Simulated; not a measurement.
`O[CH](F)[GeH2][F]` + `BO` → `B[O][GeH2][F]` + `OCF`  (ligand exchange at a Ge–C bond)

Gas-phase electronic energies from the program, PBE0-D4/def2-TZVP geometries. CCSD(T)/CBS is the MP2 limit (def2-TZVPP, def2-QZVPP) plus CCSD(T) − MP2 in def2-TZVPP, frozen cores. This one scheme is used for every species. DFT in def2-TZVPP. For Ge outer-core shells are correlated without core-valence functions, which leaves a few kJ/mol of doubt a bond. Scalar relativity is left out up to krypton. Each species was taken in one conformer, which may not be the lowest.

CCSD(T)/CBS gives -17.5 kcal/mol.

Another level gave -17.0 kcal/mol. Which?
A. B2PLYP/def2-TZVPP
B. r2SCAN/def2-TZVPP
C. SCS-MP2/def2-TZVPP
D. HF/def2-TZVPP

B. r2SCAN -17.0, SCS-MP2/def2-TZVPP -19.8, HF/def2-TZVPP -22.6, B2PLYP -18.3 kcal/mol.

Largest T1 diagnostic among the species: 0.014.

From PBE to PBE0 (25 % exact exchange), in def2-TZVPP and without D4, ΔE moves by −1.4 kcal/mol. In def2-TZVPP, CCSD(T) changes the Hartree–Fock value by +4.2 kcal/mol (the triples alone add +0.4 kcal/mol) and MP2 changes it by +3.6 kcal/mol.

CCSD(T)/CBS has its own doubt, a few kJ/mol and more with outer-core shells, so smaller differences from it don't rank the levels.

Wall times of runs on species here (5 to 9 atoms): PBE0-D4/def2-TZVPP single point (4 runs), 0.65 to 3.2 s each; CCSD(T)/def2-TZVPP single point (4 runs), 2.5 s to 2.8 min each. They ran on 2 to 4 threads of Arm Neoverse V1 or Arm Neoverse V2 (where recorded). Some hosts were shared with other jobs. The program was a development build.
